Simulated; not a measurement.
Kr6+, configuration [Ar] 3d10 4s1 4p1 (not the ground configuration).

All-electron calculation, scalar-relativistic Kohn-Sham, PBEsol, spin-polarised, spherical densities, finite nucleus; open shells are filled with parallel spins first; Fermi nuclear charge, rms radius 4.1884 fm. Program: a radial shooting solver on a logarithmic mesh with Libxc functionals.

Energy parts (eV):
total: -75594.929
kinetic: 77325.853
electron-nucleus: -179546.393
Hartree: 29127.687
exchange-correlation: -2502.077

Orbitals (lengths in bohr, moments of r in powers of bohr; <r^-3> diverges for s and p1/2; r(90%) holds 90 % of the orbital's charge):
[
 {"orbital": "1s up", "occ.": "1", "eigenvalue (eV)": "-14245.33", "r(90%)": "0.0742", "<1/r>": "36.74", "<r^-3>": "-"},
 {"orbital": "1s down", "occ.": "1", "eigenvalue (eV)": "-14245.03", "r(90%)": "0.0742", "<1/r>": "36.74", "<r^-3>": "-"},
 {"orbital": "2s up", "occ.": "1", "eigenvalue (eV)": "-1958.445", "r(90%)": "0.284", "<1/r>": "8.161", "<r^-3>": "-"},
 {"orbital": "2s down", "occ.": "1", "eigenvalue (eV)": "-1958.264", "r(90%)": "0.284", "<1/r>": "8.161", "<r^-3>": "-"},
 {"orbital": "2p up", "occ.": "3", "eigenvalue (eV)": "-1743.332", "r(90%)": "0.261", "<1/r>": "7.984", "<r^-3>": "1495"},
 {"orbital": "2p down", "occ.": "3", "eigenvalue (eV)": "-1743.099", "r(90%)": "0.261", "<1/r>": "7.983", "<r^-3>": "1495"},
 {"orbital": "3s up", "occ.": "1", "eigenvalue (eV)": "-357.3129", "r(90%)": "0.787", "<1/r>": "2.704", "<r^-3>": "-"},
 {"orbital": "3s down", "occ.": "1", "eigenvalue (eV)": "-356.8964", "r(90%)": "0.786", "<1/r>": "2.706", "<r^-3>": "-"},
 {"orbital": "3p up", "occ.": "3", "eigenvalue (eV)": "-288.7013", "r(90%)": "0.821", "<1/r>": "2.554", "<r^-3>": "223.3"},
 {"orbital": "3p down", "occ.": "3", "eigenvalue (eV)": "-288.2223", "r(90%)": "0.818", "<1/r>": "2.557", "<r^-3>": "223.7"},
 {"orbital": "3d up", "occ.": "5", "eigenvalue (eV)": "-174.9133", "r(90%)": "0.895", "<1/r>": "2.290", "<r^-3>": "27.34"},
 {"orbital": "3d down", "occ.": "5", "eigenvalue (eV)": "-174.2996", "r(90%)": "0.888", "<1/r>": "2.298", "<r^-3>": "27.52"},
 {"orbital": "4s up", "occ.": "1", "eigenvalue (eV)": "-104.7470", "r(90%)": "1.95", "<1/r>": "0.9915", "<r^-3>": "-"},
 {"orbital": "4s down", "occ.": "0", "eigenvalue (eV)": "-100.5675", "r(90%)": "1.95", "<1/r>": "0.9985", "<r^-3>": "-"},
 {"orbital": "4p up", "occ.": "1", "eigenvalue (eV)": "-86.8038", "r(90%)": "2.14", "<1/r>": "0.8994", "<r^-3>": "34.19"},
 {"orbital": "4p down", "occ.": "0", "eigenvalue (eV)": "-82.5370", "r(90%)": "2.15", "<1/r>": "0.9024", "<r^-3>": "34.57"}
]

The highest occupied level is 4p up at -86.804 eV. The configuration is held as typed, so some empty levels lie below it. Summed over all electrons, <r^2> = 11.15 bohr^2, which gives a Langevin (diamagnetic) susceptibility term of -8.83 x 10^-6 cm^3/mol. The spin density at the nucleus is 62.69 e/bohr^3 (1s 0.09, 2s 0.19, 3s -0.33, 4s 62.74).

Time and hardware: the calculation behind this needed 0.21 s on one thread (processor not recorded).
